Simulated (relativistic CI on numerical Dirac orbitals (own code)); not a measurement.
Radial Dirac CI calculation of Cm65+.

Command:

```sh
python run_levels.py task.json out
```

Input:

```
atom Cm  Z=96  charge=65  electrons=31
nucleus A=247  rms_radius_fm=5.8153
hamiltonian dirac-coulomb  breit=on  qed=on  c_scale=1
orbitals kli  potential=per-configuration
slater_scale 1
correlation none
mixing on
grid step=0.0125 r_max=2.3
scf mixing=0.4 start=green max_iterations=150 tolerance=2e-08 node_fill=0.05
configurations
  [Ar] 3d10 4s2 4p
  [Ar] 3d10 4s2 4d
  [Ar] 3d10 4s 4p2
  [Ar] 3d10 4p3
  [Ar] 3d10 4s2 4f
end
```

Output:

```
SCF 1: [Ar] 3d10 4s2 4p
 iter      energy (Ha)   residual   last orbital (Ha)
    1    -27353.402398   8.30e+00   -226.10100
    2    -27508.023936   4.79e+00   -198.40235
    3    -27582.403124   2.14e-01   -165.50424
    4    -27582.651682   1.20e-01   -165.48937
    5    -27582.707824   8.82e-04   -164.87684
    6    -27582.707814   6.88e-05   -164.87867
    7    -27582.707812   1.22e-05   -164.87836
    8    -27582.707812   2.54e-07   -164.87842
    9    -27582.707812   1.52e-07   -164.87842
   10    -27582.707812   3.77e-10   -164.87841
SCF 2: [Ar] 3d10 4s2 4d
 iter      energy (Ha)   residual   last orbital (Ha)
    1    -27336.106488   8.32e+00   -217.77133
    2    -27491.894705   4.80e+00   -188.16473
    3    -27566.716443   2.18e-01   -153.55743
    4    -27566.977843   1.21e-01   -153.62323
    5    -27567.033720   9.57e-04   -152.96854
    6    -27567.033710   7.31e-05   -152.97122
    7    -27567.033709   1.13e-05   -152.97098
    8    -27567.033708   2.59e-07   -152.97104
    9    -27567.033708   1.60e-07   -152.97104
   10    -27567.033708   1.65e-10   -152.97104
SCF 3: [Ar] 3d10 4s 4p2
 iter      energy (Ha)   residual   last orbital (Ha)
    1    -27336.800976   8.31e+00   -226.10100
    2    -27492.115309   4.79e+00   -198.30308
    3    -27566.739098   2.13e-01   -165.32102
    4    -27566.986979   1.19e-01   -165.32005
    5    -27567.040735   7.83e-04   -164.70610
    6    -27567.040729   7.01e-05   -164.70721
    7    -27567.040728   1.07e-05   -164.70685
    8    -27567.040728   1.87e-07   -164.70689
    9    -27567.040728   1.27e-07   -164.70689
   10    -27567.040728   6.71e-11   -164.70689
SCF 4: [Ar] 3d10 4p3
 iter      energy (Ha)   residual   last orbital (Ha)
    1    -27319.508532   8.32e+00   -226.10100
    2    -27475.576044   4.80e+00   -198.21050
    3    -27550.484337   2.13e-01   -165.15445
    4    -27550.730497   1.18e-01   -165.15556
    5    -27550.783714   9.15e-04   -164.53408
    6    -27550.783700   7.91e-05   -164.53634
    7    -27550.783699   1.09e-05   -164.53603
    8    -27550.783698   1.93e-07   -164.53607
    9    -27550.783698   1.27e-07   -164.53607
   10    -27550.783698   9.01e-11   -164.53607
SCF 5: [Ar] 3d10 4s2 4f
 iter      energy (Ha)   residual   last orbital (Ha)
    1    -27322.922888   8.31e+00   -211.41271
    2    -27480.350238   4.79e+00   -179.83443
    3    -27555.771082   2.22e-01   -143.85221
    4    -27556.080453   1.05e-01   -143.57254
    5    -27556.118769   1.26e-03   -142.87864
    6    -27556.118780   5.74e-04   -142.88430
    7    -27556.118787   9.13e-06   -142.88110
    8    -27556.118787   2.75e-07   -142.88108
    9    -27556.118787   1.34e-07   -142.88108
   10    -27556.118787   1.02e-09   -142.88108
orbital energies (Ha): 3s -374.0516  3p1/2 -361.1138  3p3/2 -318.6188  3d3/2 -298.9935  3d5/2 -290.4205  4s -185.5549  4p1/2 -179.8146  4p3/2 -164.8784
configuration averages (Ha): Dirac-Coulomb, Breit, QED
  4s2 4p                      -27582.707812   41.092533   31.133841
  4s2 4d                      -27567.033708   40.973977   31.104586
  4s 4p2                      -27567.040728   41.115078   31.001458
  4p3                         -27550.783698   41.139647   30.868986
  4s2 4f                      -27556.118787   40.903407   31.101893
levels: no., configuration, term, J, E (cm-1), weight
   1 4s2 4p                 2P*  1/2              0.0  1.00
   2 4s 4p2                 4P   1/2        1290821.3  0.50
   3 4s2 4p                 2P*  3/2        3220362.6  1.00
   4 4s 4p2                 4P   3/2        4329796.6  0.88
   5 4s 4p2                 2D   5/2        4441624.9  0.63
   6 4s 4p2                 2D   3/2        4590630.3  0.57
   7 4s 4p2                 2P   1/2        4614240.3  0.69
   8 4s2 4d                 2D   3/2        5206547.1  0.95
   9 4s2 4d                 2D   5/2        5829436.8  0.99
  10 4p3                    2P*  3/2        5915726.9  0.49
  11 4s 4p2                 4P   5/2        7615080.2  0.63
  12 4s 4p2                 2S   1/2        7828187.9  0.68
  13 4s2 4f                 2F*  5/2        7832719.0  1.00
  14 4s 4p2                 2P   3/2        7872036.3  0.60
lowest total energy -27520.308426 Ha
end: converged
```
